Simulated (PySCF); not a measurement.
hexachlorodisiloxane (Cl6OSi2), singlet, at a GFN2-xTB geometry; PySCF with R2SCAN/STO-3G.

This input is right and runs as meant.

Input for PySCF:
```python
from pyscf import gto, scf, dft

mol = gto.M(
    atom='''
Cl    2.251618    0.115588   -1.777728
Si    1.565282    0.367784    0.079931
Cl    2.564359   -0.722954    1.417208
Cl    1.478914    2.297908    0.587097
O     0.049417   -0.209575    0.101454
Si   -1.550659   -0.429797   -0.049911
Cl   -2.087614    0.283562   -1.836766
Cl   -2.414397    0.574750    1.443541
Cl   -1.828177   -2.399161    0.094182
''',
    basis='sto-3g',
    charge=0,
    spin=0,
    verbose=4,
)

mf = dft.RKS(mol)
mf.xc = 'r2scan'
mf.kernel()
mf.analyze()
```

It converges to -3377.82621 Eh.

Edit:
```diff
     spin=0,
+    max_memory=4,
 )
```

Q: What does the program do after this edit?

A: max_memory was typed in GB, but PySCF reads MB. The program accepts it and gives the same energy as the correct input, -3377.82621 Eh, so here the slip does no harm.

Edit:
```diff
     atom='''
-Cl    2.251618    0.115588   -1.777728
-Si    1.565282    0.367784    0.079931
-Cl    2.564359   -0.722954    1.417208
-Cl    1.478914    2.297908    0.587097
-O     0.049417   -0.209575    0.101454
-Si   -1.550659   -0.429797   -0.049911
-Cl   -2.087614    0.283562   -1.836766
-Cl   -2.414397    0.574750    1.443541
-Cl   -1.828177   -2.399161    0.094182
+Cl    4.25494111    0.21842938   -3.35941897
+Si    2.95795368    0.69501175    0.15104717
+Cl    4.84593550   -1.36618432    2.67813504
+Cl    2.79474303    4.34241589    1.10945339
+O     0.09338465   -0.39604015    0.19171978
+Si   -2.93032147   -0.81219875   -0.09431789
+Cl   -3.94501943    0.53585503   -3.47098434
+Cl   -4.56254875    1.08612086    2.72789689
+Cl   -3.45475312   -4.53375807    0.17797868
 ''',
```

Q: What does the program do after this edit?

A: Coordinates in bohr were typed where the program reads ångström. The run doesn't converge: `SCF not converged.`.

Edit:
```diff
     atom='''
-Cl    2.251618    0.115588   -1.777728
-Si    1.565282    0.367784    0.079931
-Cl    2.564359   -0.722954    1.417208
-Cl    1.478914    2.297908    0.587097
-O     0.049417   -0.209575    0.101454
-Si   -1.550659   -0.429797   -0.049911
-Cl   -2.087614    0.283562   -1.836766
-Cl   -2.414397    0.574750    1.443541
-Cl   -1.828177   -2.399161    0.094182
+Cl    2.25161787    0.11558785   -1.77772796
+Si    1.56528168    0.36778438    0.07993072
+Cl    2.56435863   -0.72295361    1.41720803
+Cl    1.47891432    2.29790753    0.58709745
+O     0.04941703   -0.20957542    0.10145374
+Si   -1.55065934   -0.42979707
+Cl   -2.08761438    0.28356227   -1.83676581
+Cl   -2.41439682    0.57475041    1.44354087
+Cl   -1.82817662   -2.39916145    0.09418226
 ''',
```

Q: Predict the outcome of the edited job.

A: The z coordinate of atom 6 was lost. The program stops before any SCF cycle: `ValueError: Coordinates error in Si   -1.55065934   -0.42979707`.

Edit:
```diff
 ''',
-    basis='sto-3g',
+    basis='sto-g3',
     charge=0,
```

Q: What happens when this is run?

A: The basis name is misspelt as sto-g3. The program stops before any SCF cycle: `pyscf.lib.exceptions.BasisNotFoundError: sto-g3`.
